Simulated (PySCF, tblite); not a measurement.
Isomers of C5H7F2NOSi. Level: GFN2-xTB in tblite, geometry and Hessian alike; calculated harmonic values, unscaled, isolated species. Against measured fundamentals such values can be off by several per cent, at times by over 20. Modes of hydrogen on silicon can be 10 to 20 % off. One conformer each.

Electronic energies: PBE0-D3(BJ)/def2-SVP at its own geometries (PySCF, gas phase).

| SMILES | electronic energy, lowest = 0 (kcal/mol) |
| --- | --- |
| N#C[Si@@H]1C[C@@H](F)OC[C@@H]1F | 0.0 |
| N#C[Si@@H]1C[C@@H](F)OC[C@H]1F | 0.8 |
| N#C[Si@@H]1C[C@H](F)OC[C@@H]1F | 1.2 |

Question: How do GFN2-xTB zero-point energies change the relative energies?

Answer: 
| SMILES | ZPE (kcal/mol) | of it from modes above 1550 cm⁻¹ | electronic (kcal/mol) | with ZPE, lowest = 0 (kcal/mol) | lowest mode (cm⁻¹) | rings |
| --- | --- | --- | --- | --- | --- | --- |
| N#C[Si@@H]1C[C@@H](F)OC[C@@H]1F | 72.1 | 32.0 | 0.0 | 0.0 | 53 | 1 |
| N#C[Si@@H]1C[C@@H](F)OC[C@H]1F | 72.1 | 32.0 | 0.8 | 0.8 | 53 | 1 |
| N#C[Si@@H]1C[C@H](F)OC[C@@H]1F | 72.2 | 32.0 | 1.2 | 1.3 | 49 | 1 |

The zero-point energies span 0.1 kcal/mol, from `N#C[Si@@H]1C[C@@H](F)OC[C@@H]1F` to `N#C[Si@@H]1C[C@H](F)OC[C@@H]1F`. The order is unchanged.

Question: And how do the electronic energies of GFN2-xTB itself compare?

Answer: `N#C[Si@@H]1C[C@@H](F)OC[C@@H]1F` 1.1; `N#C[Si@@H]1C[C@@H](F)OC[C@H]1F` 0.0; `N#C[Si@@H]1C[C@H](F)OC[C@@H]1F` 1.5 kcal/mol, lowest = 0. Against the energies above, taken from the same isomer `N#C[Si@@H]1C[C@@H](F)OC[C@@H]1F`, the largest difference is 1.9 kcal/mol. The two levels were optimised apart and needn't hold the same conformer.

Question: What do entropy and thermal enthalpy add at 298.15 K and 1 bar (rigid rotor, harmonic oscillator, one conformer each)?

Answer: 
```tsv
SMILES	point group	symmetry number	S (cal/(mol K))	H − H(0) (kcal/mol)	ZPE + H − H(0) − TS (kcal/mol)
N#C[Si@@H]1C[C@@H](F)OC[C@@H]1F	C1	1	101.9	7.25	48.9
N#C[Si@@H]1C[C@@H](F)OC[C@H]1F	C1	1	102.0	7.26	49.0
N#C[Si@@H]1C[C@H](F)OC[C@@H]1F	C1	1	101.8	7.24	49.1
```

Wall-clock times with 17 atoms in the input: PBE0-D3(BJ)/def2-SVP geometry optimisation in PySCF (3 runs), 87 s to 4 min each. They ran on one thread of Arm Neoverse N1 or Intel Xeon 6975P-C. The hosts were shared with other jobs.
